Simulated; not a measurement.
Task: The mean radii <r> (bohr) of the occupied orbitals of an atom or ion are listed with their occupations. Calculated with a radial shooting solver on a logarithmic mesh with Libxc functionals: scalar-relativistic Kohn-Sham, LDA (Slater exchange, Perdew-Wang correlation), spin-polarised, spherical densities, point nucleus.

| orbital | occ. | <r> |
|---|---|---|
| 1s up | 1 | 0.01008 |
| 1s down | 1 | 0.01008 |
| 2s up | 1 | 0.04239 |
| 2s down | 1 | 0.04239 |
| 2p up | 3 | 0.04257 |
| 2p down | 3 | 0.04257 |
| 3s up | 1 | 0.1106 |
| 3s down | 1 | 0.1106 |
| 3p up | 3 | 0.1202 |
| 3p down | 3 | 0.1202 |
| 3d up | 5 | 0.1108 |
| 3d down | 5 | 0.1108 |
| 4s up | 1 | 0.2363 |
| 4s down | 1 | 0.2363 |
| 4p up | 3 | 0.2649 |
| 4p down | 3 | 0.2649 |
| 4d up | 5 | 0.2735 |
| 4d down | 5 | 0.2735 |
| 4f up | 7 | 0.2602 |
| 4f down | 7 | 0.2602 |
| 5s up | 1 | 0.4679 |
| 5s down | 1 | 0.4679 |
| 5p up | 3 | 0.5419 |
| 5p down | 3 | 0.5418 |
| 5d up | 5 | 0.6139 |
| 5d down | 5 | 0.6138 |
| 6s up | 1 | 0.9704 |
| 6s down | 1 | 0.9694 |
| 5f up | 7 | 0.7528 |
| 5f down | 7 | 0.7520 |
| 6p up | 3 | 1.230 |
| 6p down | 3 | 1.227 |
| 7s up | 1 | 2.614 |
| 6d up | 5 | 1.941 |
| 6d down | 4 | 1.946 |

Name the element and its charge. Open shells, if any, are filled with parallel spins first.

Result: Z = 110, darmstadtium, charge 0: Ds in [Rn] 5f14 6d9 7s1. The 1s radius gives Z: for a bare nucleus <r> = (2 gamma + 1)/(2Z) with gamma = sqrt(1 - (Z/c)^2), 0.009967 bohr for Z = 110, and screening makes it slightly larger (0.01008 here). The occupations add up to 110, and the charge is Z minus that.

The calculation behind this took 0.47 s of wall time on one thread (processor not recorded).
